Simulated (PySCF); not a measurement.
## One change at a time: excitation energies

Computed with TDDFT PBE0/def2-SVPD, vertical, gas phase, core orbitals frozen in the response (PySCF 2.14.0, density-fitted response routines). Geometries: GFN2-xTB; one conformer of each isolated species. Triplets are in the Tamm–Dancoff approximation. 'Strongest' means the level of largest summed f among the lowest 8 singlets; it needn't be the same kind of state in each.

Parent: `C#CC1=CC=PC=C1`, with lowest singlet excitation energy 4.55 eV, lowest triplet energy 2.79 eV, mean static polarisability 109.1 au, HOMO energy -6.88 eV, oscillator strength of the strongest level 0.41, S1–T1 gap 1.76 eV. Its spectrum: 273 nm (f 0.408); 268 nm (f 0.002); 262 nm (f 0.014); 248 nm (f 0.000); 227 nm (f 0.000).

Shifts from the parent:

```json
{"change": "H replaced by CHO", "SMILES": "C#Cc1ccpc(C=O)c1", "Δ S1 (eV)": "-1.15", "Δ T1 (eV)": "-0.12", "Δ α (au)": "+17.3", "Δ HOMO (eV)": "-0.42", "Δ f (strongest)": "+0.04", "Δ S1−T1 (eV)": "-1.03"}
{"change": "ethynyl replaced by vinyl", "SMILES": "C=Cc1ccpcc1", "Δ S1 (eV)": "-0.19", "Δ T1 (eV)": "-0.19", "Δ α (au)": "+3.7", "Δ HOMO (eV)": "+0.27", "Δ f (strongest)": "-0.03", "Δ S1−T1 (eV)": "0.00"}
{"change": "ethynyl replaced by CF3", "SMILES": "FC(F)(F)c1ccpcc1", "Δ S1 (eV)": "+0.26", "Δ T1 (eV)": "+0.38", "Δ α (au)": "-15.1", "Δ HOMO (eV)": "-0.87", "Δ f (strongest)": "+0.09", "Δ S1−T1 (eV)": "-0.12"}
{"change": "ethynyl replaced by CH3", "SMILES": "Cc1ccpcc1", "Δ S1 (eV)": "+0.27", "Δ T1 (eV)": "+0.38", "Δ α (au)": "-15.4", "Δ HOMO (eV)": "+0.03", "Δ f (strongest)": "+0.09", "Δ S1−T1 (eV)": "-0.12"}
{"change": "ethynyl replaced by SiH3", "SMILES": "[SiH3]c1ccpcc1", "Δ S1 (eV)": "+0.25", "Δ T1 (eV)": "+0.36", "Δ α (au)": "+0.5", "Δ HOMO (eV)": "-0.34", "Δ f (strongest)": "-0.16", "Δ S1−T1 (eV)": "-0.11"}
```

Q: Predict the same shifts for this change: ethynyl replaced by CN (`N#Cc1ccpcc1`).

A: Δ lowest singlet excitation energy +0.08 eV, Δ lowest triplet energy +0.14 eV, Δ mean static polarisability -10.6 au, Δ HOMO energy -0.82 eV, Δ oscillator strength of the strongest level -0.09, Δ S1–T1 gap -0.05 eV. Spectrum: 268 nm (f 0.014); 263 nm (f 0.000); 257 nm (f 0.322); 228 nm (f 0.000); 215 nm (f 0.000). S1 falls most with H replaced by CHO (-1.15 eV), and it rises most with ethynyl replaced by CH3 (+0.27 eV). S1 is simply the lowest singlet of each species and needn't be the same kind of state throughout. Over these 6 changes the shifts of S1 and of the HOMO–LUMO gap correlate with r = 0.86.

Cost: 7 timed runs behind this (TDDFT PBE0/def2-SVPD; inputs of 12 to 15 atoms) took 26 to 48 s of wall time each (median 37 s), on one thread of Arm Neoverse V1 or Arm Neoverse V2 (where recorded). Some hosts were shared, so the times are rough.
